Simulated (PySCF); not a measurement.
PySCF input file for Ge(H)(Cl)2(vinyl) (C2H4Cl2Ge), SMILES C=[CH][GeH]([Cl])[Cl], PBE/def2-TZVP. The structure is a stationary point at r2SCAN-D4/def2-SVP. This is a generated structure with no PubChem entry under its InChIKey; it may be hypothetical. The values are those of a single conformer.

```python
import numpy as np
from pyscf import gto, scf, dft, lo
from pyscf.data import radii
from pyscf.prop.polarizability import rks as pol

mol = gto.M(
    atom='''
    Ge    0.12192569   -0.30769640   -0.38685032
    Cl    0.43632760    1.82960485   -0.47878288
    Cl    1.31105086   -1.09489094    1.23959227
    C    -1.73700177   -0.62828535   -0.00524711
    C    -2.63233575    0.35914671    0.11464297
    H     0.68176178   -0.91612748   -1.67411677
    H    -2.04054633   -1.67539079    0.12690104
    H    -3.68520534    0.15153977    0.33867078
    H    -2.34704055    1.41095841   -0.00237994
    ''',
    basis='def2-TZVP',
    charge=0,
    spin=0,
    max_memory=1600,
    verbose=4,
)
mf = dft.RKS(mol, xc='pbe').density_fit(auxbasis='def2-universal-jkfit')
mf.grids.level = 3
mf.conv_tol = 1e-10
mf.max_cycle = 100
mf.kernel()
mf.analyze()

# [left out here: the lines that compute and print the populations, bond orders and multipoles]
```

It prints:

```
PySCF version 2.14.0

[INPUT] verbose = 4
[INPUT] num. atoms = 9
[INPUT] num. electrons = 82
[INPUT] charge = 0
[INPUT] spin (= nelec alpha-beta = 2S) = 0
[INPUT] symmetry False subgroup None
[INPUT] Mole.unit = angstrom
[INPUT] Symbol           X                Y                Z      unit          X                Y                Z       unit  Magmom
[INPUT]  1 Ge     0.121925690000  -0.307696400000  -0.386850320000 AA    0.230406161649  -0.581461925515  -0.731041156000 Bohr   0.0
[INPUT]  2 Cl     0.436327600000   1.829604850000  -0.478782880000 AA    0.824539664589   3.457452082676  -0.904768516330 Bohr   0.0
[INPUT]  3 Cl     1.311050860000  -1.094890940000   1.239592270000 AA    2.477527060775  -2.069044012868   2.342489896428 Bohr   0.0
[INPUT]  4 C     -1.737001770000  -0.628285350000  -0.005247110000 AA   -3.282457623185  -1.187287239577  -0.009915600845 Bohr   0.0
[INPUT]  5 C     -2.632335750000   0.359146710000   0.114642970000 AA   -4.974393635402   0.678688920439   0.216643815407 Bohr   0.0
[INPUT]  6 H      0.681761780000  -0.916127480000  -1.674116770000 AA    1.288343046396  -1.731230032388  -3.163622195841 Bohr   0.0
[INPUT]  7 H     -2.040546330000  -1.675390790000   0.126901040000 AA   -3.856073708186  -3.166029744719   0.239808210522 Bohr   0.0
[INPUT]  8 H     -3.685205340000   0.151539770000   0.338670780000 AA   -6.964028805385   0.286368662280   0.639995020593 Bohr   0.0
[INPUT]  9 H     -2.347040550000   1.410958410000  -0.002379940000 AA   -4.435263842749   2.666324968052  -0.004497434793 Bohr   0.0

nuclear repulsion = 535.745139175966
number of shells = 80
number of NR pGTOs = 350
number of NR cGTOs = 208
basis = def2-TZVP
ecp = {}


[settings echo left out]
init E= -3074.97997888674
  HOMO = -0.315560562359137  LUMO = -0.117941992386736  gap/eV = 5.37748
cycle= 1 E= -3075.21203802862  delta_E= -0.232  |g|= 1.04  |ddm|= 2.47
  HOMO = -0.206825673491419  LUMO = -0.0674030686607432  gap/eV = 3.79388
[...]
MO #163 energy= 2.59424986943588   occ= 0
MO #164 energy= 2.64917827677271   occ= 0
MO #165 energy= 2.66672920193906   occ= 0
MO #166 energy= 2.6902165576354    occ= 0
MO #167 energy= 2.72075152572436   occ= 0
MO #168 energy= 2.76790676957602   occ= 0
MO #169 energy= 2.77475289618612   occ= 0
MO #170 energy= 2.78210023300695   occ= 0
MO #171 energy= 2.83223358794931   occ= 0
MO #172 energy= 2.8561416709008    occ= 0
MO #173 energy= 2.90415938203988   occ= 0
MO #174 energy= 2.97444819774896   occ= 0
MO #175 energy= 3.01551883256718   occ= 0
MO #176 energy= 3.04344616846458   occ= 0
MO #177 energy= 3.05956892567235   occ= 0
MO #178 energy= 3.07931664303515   occ= 0
MO #179 energy= 3.10649729233893   occ= 0
MO #180 energy= 3.1851830792342    occ= 0
MO #181 energy= 3.26379175152069   occ= 0
MO #182 energy= 3.2662153155614    occ= 0
MO #183 energy= 3.34284383464635   occ= 0
MO #184 energy= 3.36476510362716   occ= 0
MO #185 energy= 3.50770435014488   occ= 0
MO #186 energy= 3.5876946719665    occ= 0
MO #187 energy= 3.61272205361201   occ= 0
MO #188 energy= 3.93341507667306   occ= 0
MO #189 energy= 4.0366635993137    occ= 0
MO #190 energy= 4.22419731282185   occ= 0
MO #191 energy= 4.25013975743192   occ= 0
MO #192 energy= 4.31536195694716   occ= 0
MO #193 energy= 4.42440324818155   occ= 0
MO #194 energy= 4.51309536125563   occ= 0
MO #195 energy= 4.58919758144204   occ= 0
MO #196 energy= 4.63762149539455   occ= 0
MO #197 energy= 4.77774478689073   occ= 0
MO #198 energy= 5.93323138484292   occ= 0
MO #199 energy= 10.5269491439933   occ= 0
MO #200 energy= 10.5382556102733   occ= 0
MO #201 energy= 10.5454999939569   occ= 0
MO #202 energy= 10.561440181261    occ= 0
MO #203 energy= 10.8122643512852   occ= 0
MO #204 energy= 10.8412879463439   occ= 0
MO #205 energy= 21.6733763887316   occ= 0
MO #206 energy= 22.2247433394942   occ= 0
MO #207 energy= 24.850132307558    occ= 0
MO #208 energy= 24.8878893425564   occ= 0
 ** Mulliken pop on meta-lowdin orthogonal AOs  **
 ** Mulliken pop  **
pop of  0 Ge 1s           1.99998
pop of  0 Ge 2s           1.99965
pop of  0 Ge 3s           1.99891
pop of  0 Ge 4s           1.14562
pop of  0 Ge 5s           0.00672
pop of  0 Ge 6s           0.00114
pop of  0 Ge 2px          1.99995
pop of  0 Ge 2py          1.99995
pop of  0 Ge 2pz          1.99995
pop of  0 Ge 3px          1.99978
pop of  0 Ge 3py          1.99977
pop of  0 Ge 3pz          1.99980
pop of  0 Ge 4px          0.72003
pop of  0 Ge 4py          0.58866
pop of  0 Ge 4pz          0.74142
pop of  0 Ge 5px          0.01087
pop of  0 Ge 5py          0.01308
pop of  0 Ge 5pz          0.01205
pop of  0 Ge 6px          0.00022
pop of  0 Ge 6py          0.00029
pop of  0 Ge 6pz          0.00029
pop of  0 Ge 3dxy         1.99905
pop of  0 Ge 3dyz         1.99902
pop of  0 Ge 3dz^2        1.99894
pop of  0 Ge 3dxz         1.99887
pop of  0 Ge 3dx2-y2      1.99882
pop of  0 Ge 4dxy         0.00372
pop of  0 Ge 4dyz         0.00529
pop of  0 Ge 4dz^2        0.00458
pop of  0 Ge 4dxz         0.00393
pop of  0 Ge 4dx2-y2      0.00425
pop of  0 Ge 5dxy         0.00198
pop of  0 Ge 5dyz         0.00252
pop of  0 Ge 5dz^2        0.00173
pop of  0 Ge 5dxz         0.00126
pop of  0 Ge 5dx2-y2      0.00106
pop of  0 Ge 6dxy         0.00085
pop of  0 Ge 6dyz         0.00036
pop of  0 Ge 6dz^2        0.00034
pop of  0 Ge 6dxz         0.00049
pop of  0 Ge 6dx2-y2      0.00070
pop of  0 Ge 4f-3         0.00089
pop of  0 Ge 4f-2         0.00026
pop of  0 Ge 4f-1         0.00098
pop of  0 Ge 4f+0         0.00064
pop of  0 Ge 4f+1         0.00088
pop of  0 Ge 4f+2         0.00087
pop of  0 Ge 4f+3         0.00087
pop of  1 Cl 1s           1.99999
pop of  1 Cl 2s           1.99963
pop of  1 Cl 3s           1.88330
pop of  1 Cl 4s           0.00143
pop of  1 Cl 5s           0.00021
pop of  1 Cl 2px          1.99989
pop of  1 Cl 2py          1.99987
pop of  1 Cl 2pz          1.99989
pop of  1 Cl 3px          1.92594
pop of  1 Cl 3py          1.52040
pop of  1 Cl 3pz          1.93466
pop of  1 Cl 4px          0.00124
pop of  1 Cl 4py          0.00194
pop of  1 Cl 4pz          0.00129
pop of  1 Cl 5px          0.00014
pop of  1 Cl 5py          0.00026
pop of  1 Cl 5pz          0.00013
pop of  1 Cl 6px          0.00013
pop of  1 Cl 6py          0.00006
pop of  1 Cl 6pz          0.00013
pop of  1 Cl 3dxy         0.00323
pop of  1 Cl 3dyz         0.00287
pop of  1 Cl 3dz^2        0.00232
pop of  1 Cl 3dxz         0.00024
pop of  1 Cl 3dx2-y2      0.00618
pop of  1 Cl 4dxy         0.00026
pop of  1 Cl 4dyz         0.00026
pop of  1 Cl 4dz^2        0.00012
pop of  1 Cl 4dxz         0.00003
pop of  1 Cl 4dx2-y2      0.00025
pop of  1 Cl 4f-3         0.00034
pop of  1 Cl 4f-2         0.00002
pop of  1 Cl 4f-1         0.00023
pop of  1 Cl 4f+0         0.00010
pop of  1 Cl 4f+1         0.00002
pop of  1 Cl 4f+2         0.00015
pop of  1 Cl 4f+3         0.00025
pop of  2 Cl 1s           1.99999
pop of  2 Cl 2s           1.99963
pop of  2 Cl 3s           1.88480
pop of  2 Cl 4s           0.00155
pop of  2 Cl 5s           0.00021
pop of  2 Cl 2px          1.99989
pop of  2 Cl 2py          1.99989
pop of  2 Cl 2pz          1.99988
pop of  2 Cl 3px          1.81412
pop of  2 Cl 3py          1.86486
pop of  2 Cl 3pz          1.69973
pop of  2 Cl 4px          0.00154
pop of  2 Cl 4py          0.00127
pop of  2 Cl 4pz          0.00176
pop of  2 Cl 5px          0.00018
pop of  2 Cl 5py          0.00015
pop of  2 Cl 5pz          0.00022
pop of  2 Cl 6px          0.00011
pop of  2 Cl 6py          0.00011
pop of  2 Cl 6pz          0.00009
pop of  2 Cl 3dxy         0.00186
pop of  2 Cl 3dyz         0.00324
pop of  2 Cl 3dz^2        0.00317
pop of  2 Cl 3dxz         0.00512
pop of  2 Cl 3dx2-y2      0.00147
pop of  2 Cl 4dxy         0.00013
pop of  2 Cl 4dyz         0.00020
pop of  2 Cl 4dz^2        0.00023
pop of  2 Cl 4dxz         0.00025
pop of  2 Cl 4dx2-y2      0.00012
pop of  2 Cl 4f-3         0.00006
pop of  2 Cl 4f-2         0.00026
pop of  2 Cl 4f-1         0.00016
pop of  2 Cl 4f+0         0.00014
pop of  2 Cl 4f+1         0.00029
pop of  2 Cl 4f+2         0.00018
pop of  2 Cl 4f+3         0.00005
pop of  3 C 1s            1.99986
pop of  3 C 2s            1.06154
pop of  3 C 3s            0.00332
pop of  3 C 4s            0.00123
pop of  3 C 5s            0.00013
pop of  3 C 2px           1.10260
pop of  3 C 2py           1.10496
pop of  3 C 2pz           1.02149
pop of  3 C 3px           0.00344
pop of  3 C 3py           0.00325
pop of  3 C 3pz           0.00240
pop of  3 C 4px           0.00078
pop of  3 C 4py           0.00077
pop of  3 C 4pz           0.00046
pop of  3 C 3dxy          0.00117
pop of  3 C 3dyz          0.00045
pop of  3 C 3dz^2         0.00195
pop of  3 C 3dxz          0.00054
pop of  3 C 3dx2-y2       0.00086
pop of  3 C 4dxy          0.00028
pop of  3 C 4dyz          0.00007
pop of  3 C 4dz^2         0.00016
pop of  3 C 4dxz          0.00022
pop of  3 C 4dx2-y2       0.00049
pop of  3 C 4f-3          0.00039
pop of  3 C 4f-2          0.00006
pop of  3 C 4f-1          0.00046
pop of  3 C 4f+0          0.00030
pop of  3 C 4f+1          0.00037
pop of  3 C 4f+2          0.00010
pop of  3 C 4f+3          0.00067
pop of  4 C 1s            1.99985
pop of  4 C 2s            1.03595
pop of  4 C 3s            0.00367
pop of  4 C 4s            0.00065
pop of  4 C 5s            0.00006
pop of  4 C 2px           1.09489
pop of  4 C 2py           1.10570
pop of  4 C 2pz           0.94240
pop of  4 C 3px           0.00415
pop of  4 C 3py           0.00484
pop of  4 C 3pz           0.00157
pop of  4 C 4px           0.00083
pop of  4 C 4py           0.00055
pop of  4 C 4pz           0.00056
pop of  4 C 3dxy          0.00194
pop of  4 C 3dyz          0.00033
pop of  4 C 3dz^2         0.00182
pop of  4 C 3dxz          0.00049
pop of  4 C 3dx2-y2       0.00074
pop of  4 C 4dxy          0.00005
pop of  4 C 4dyz          0.00005
pop of  4 C 4dz^2         0.00005
pop of  4 C 4dxz          0.00006
pop of  4 C 4dx2-y2       0.00050
pop of  4 C 4f-3          0.00043
pop of  4 C 4f-2          0.00005
pop of  4 C 4f-1          0.00042
pop of  4 C 4f+0          0.00023
pop of  4 C 4f+1          0.00035
pop of  4 C 4f+2          0.00011
pop of  4 C 4f+3          0.00067
pop of  5 H 1s            1.03187
pop of  5 H 2s            0.00541
pop of  5 H 3s            0.00092
pop of  5 H 2px           0.00053
pop of  5 H 2py           0.00048
pop of  5 H 2pz           0.00177
pop of  6 H 1s            0.85297
pop of  6 H 2s            0.00494
pop of  6 H 3s            0.00276
pop of  6 H 2px           0.00013
pop of  6 H 2py           0.00059
pop of  6 H 2pz           0.00019
pop of  7 H 1s            0.85792
pop of  7 H 2s            0.00524
pop of  7 H 3s            0.00279
pop of  7 H 2px           0.00066
pop of  7 H 2py           0.00008
pop of  7 H 2pz           0.00020
pop of  8 H 1s            0.85715
pop of  8 H 2s            0.00518
pop of  8 H 3s            0.00292
pop of  8 H 2px           0.00012
pop of  8 H 2py           0.00072
pop of  8 H 2pz           0.00018
 [note: PySCF takes these on meta-Lowdin orbitals]
 ** Mulliken atomic charges  **
charge of    0Ge =      0.72876
charge of    1Cl =     -0.28741
charge of    2Cl =     -0.28691
charge of    3C =     -0.31476
charge of    4C =     -0.20396
charge of    5H =     -0.04099
charge of    6H =      0.13842
charge of    7H =      0.13311
charge of    8H =      0.13374
Dipole moment(X, Y, Z, Debye): -2.25422, -0.95367, -0.96935
Mulliken charges [ 0.5321 -0.2786 -0.2839 -0.1978 -0.2083  0.0381  0.1309  0.1306  0.1369] spin [0. 0. 0. 0. 0. 0. 0. 0. 0.]
lowdin charges [-0.0352  0.1188  0.1108 -0.3632 -0.1921 -0.0389  0.1454  0.128   0.1263] spin [0. 0. 0. 0. 0. 0. 0. 0. 0.]
meta_lowdin charges [ 0.7288 -0.2874 -0.2869 -0.3148 -0.204  -0.041   0.1384  0.1331  0.1337] spin [0. 0. 0. 0. 0. 0. 0. 0. 0.]
IAO charges [ 0.8211 -0.2947 -0.2951 -0.3964 -0.2595 -0.0686  0.1683  0.1634  0.1615] spin [0. 0. 0. 0. 0. 0. 0. 0. 0.]
bond order Ge1-Cl2: Mayer 1.039, Wiberg (Lowdin) 1.660
bond order Ge1-Cl3: Mayer 1.035, Wiberg (Lowdin) 1.677
bond order Ge1-C4: Mayer 0.900, Wiberg (Lowdin) 1.124
bond order Ge1-C5: Mayer 0.059, Wiberg (Lowdin) 0.258
bond order C4-C5: Mayer 1.921, Wiberg (Lowdin) 2.234
bond order Ge1-H6: Mayer 0.884, Wiberg (Lowdin) 0.910
bond order C4-H7: Mayer 0.925, Wiberg (Lowdin) 0.840
bond order C5-H7: Mayer 0.009, Wiberg (Lowdin) 0.114
bond order C4-H8: Mayer 0.012, Wiberg (Lowdin) 0.119
bond order C5-H8: Mayer 0.940, Wiberg (Lowdin) 0.885
bond order C4-H9: Mayer 0.009, Wiberg (Lowdin) 0.115
bond order C5-H9: Mayer 0.934, Wiberg (Lowdin) 0.882
dipole / D [-2.2542 -0.9537 -0.9693] traceless quadrupole (Buckingham) / D A [[ 4.2175  0.6273 -2.3847]
 [ 0.6273 -1.0679  2.4594]
 [-2.3847  2.4594 -3.1496]]
ESP charges [ 0.1522 -0.1273 -0.139  -0.0819 -0.3583  0.0475  0.1469  0.1734  0.1866]
Isotropic polarizability 77.8078294552
Polarizability anisotropy 22.9107640902
```

Self-consistency was reached.

Cost: about 90 core-seconds (a rough figure).
